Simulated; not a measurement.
Rn+, 85 electrons, occupied as [Xe] 4f14 5d10 6s1.5 6p5 7p0.5 (fractional occupations, a model configuration).

Calculated with a radial shooting solver on a logarithmic mesh with Libxc functionals: scalar-relativistic Kohn-Sham, SCAN, spin-polarised, spherical densities, finite nucleus; open shells are filled with parallel spins first (spin-orbit coupling, left out, can overturn this in heavy ions); meta-GGA in the generalised Kohn-Sham scheme; Fermi nuclear charge, rms radius 5.6915 fm.

Energy parts (Ry):
part                        energy
total                  -47100.1202
kinetic                 53974.4645
electron-nucleus      -118056.8050
Hartree                 17823.4878
exchange-correlation     -841.2676

Orbitals (lengths in bohr, moments of r in powers of bohr; <r^-3> diverges for s and p1/2; r(max) is where P^2 peaks):
orbital  occ.  eigenvalue (Ry)       <r^4>  <r^-3>    r(max)   <1/r>
1s up       1        -7252.702   2.786e-07       -  0.009125   109.2
1s down     1        -7252.697   2.786e-07       -  0.009125   109.2
2s up       1        -1323.936  0.00003933       -   0.05338   25.73
2s down     1        -1323.933  0.00003933       -   0.05338   25.73
2p up       3        -1122.836  0.00003378   35870   0.04490   22.18
2p down     3        -1122.832  0.00003378   35870   0.04490   22.18
3s up       1        -326.5036    0.001396       -    0.1506   9.529
3s down     1        -326.5012    0.001396       -    0.1506   9.529
3p up       3        -269.3579    0.001599    8481    0.1517   8.511
3p down     3        -269.3550    0.001598    8481    0.1517   8.511
3d up       5        -214.3855    0.001233   993.8    0.1240   7.945
3d down     5        -214.3821    0.001233   993.8    0.1240   7.945
4s up       1        -79.12515     0.02945       -    0.3375   4.122
4s down     1        -79.12210     0.02945       -    0.3375   4.121
4p up       3        -60.33502     0.03993    2142    0.3574   3.683
4p down     3        -60.33229     0.03993    2142    0.3574   3.683
4d up       5        -39.58214     0.05224   225.6    0.3620   3.319
4d down     5        -39.57773     0.05223   225.6    0.3621   3.319
4f up       7        -17.05267     0.07206   47.95    0.3212   2.950
4f down     7        -17.04584     0.07205   47.96    0.3212   2.951
5s down     1        -16.02380      0.6257       -    0.7203   1.782
5s up       1        -16.02032      0.6235       -    0.7202   1.783
5p down     3        -10.55304       1.055   441.6    0.8015   1.541
5p up       3        -10.54609       1.056   442.5    0.8009   1.542
5d up       5         -4.42373       2.796   34.63    0.9307   1.223
5d down     5         -4.41517       2.722   34.80    0.9308   1.227
6s up       1         -2.57662       20.57       -     1.639  0.7054
6s down   0.5         -2.46911       19.84       -     1.624  0.7168
6p up       3         -1.42945       50.45   57.52     1.978  0.5614
6p down     2         -1.31800       54.60   56.51     1.992  0.5551
7p up     0.5         -0.32622        2966   5.204     5.840  0.1874

The highest occupied level is 7p up at -4.438 eV. The electron density at the nucleus is 4.092e+06 e/bohr^3 (large components only).

Empty levels of this run are not shown, since the potential may be unsettled where no density lies.

Run time: the calculation behind this needed 0.39 s (wall time) on one thread (processor not recorded).
